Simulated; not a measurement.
The structure below was handed to an optimiser as a first guess. [SiF5]−, start shape: square pyramidal.

```xyz
6

Si     0.0000     0.0000    -0.0462
F      0.0000     0.0000     1.5999
F      1.6101     0.0000    -0.3884
F      0.0000     1.6101    -0.3884
F     -1.6101     0.0000    -0.3884
F      0.0000    -1.6101    -0.3884
```
Charge -1, spin multiplicity 1.

Calculation: PBE0/def2-TZVPD, restricted as run.

After 5 energy evaluations the energy has fallen by 0.022 eV and the intended bonds are there, in a shape that is square pyramidal. The end point (C4v): first-order saddle, 101i cm⁻¹. The lowest imaginary mode moves mainly F4, F3, F6, F5. The symmetry of the start probably held the run here.
Pushed off the saddle, the structure relaxes by a further 0.136 eV and now the bonds are those of the previous point, in a shape that is trigonal bipyramidal (now against before: sorted bond angles differing by up to 35°). The end point (D3h): minimum.

Final geometry:
```xyz
6

Si     0.0000     0.0000     0.0001
F      0.0000     0.0000     1.6278
F      1.6689     0.0000     0.0003
F      0.0000     1.4094    -0.8142
F     -1.6689     0.0000     0.0003
F      0.0000    -1.4094    -0.8142
```

Bonds are judged by distance (1.2 times the sum of covalent radii, 1.32 for bridging hydrogen, 1.5 where pieces are held stiffly; atoms across a flat four-ring of two O, N, S or halogen bridges, and doubly bridged s-block atoms, are not joined).
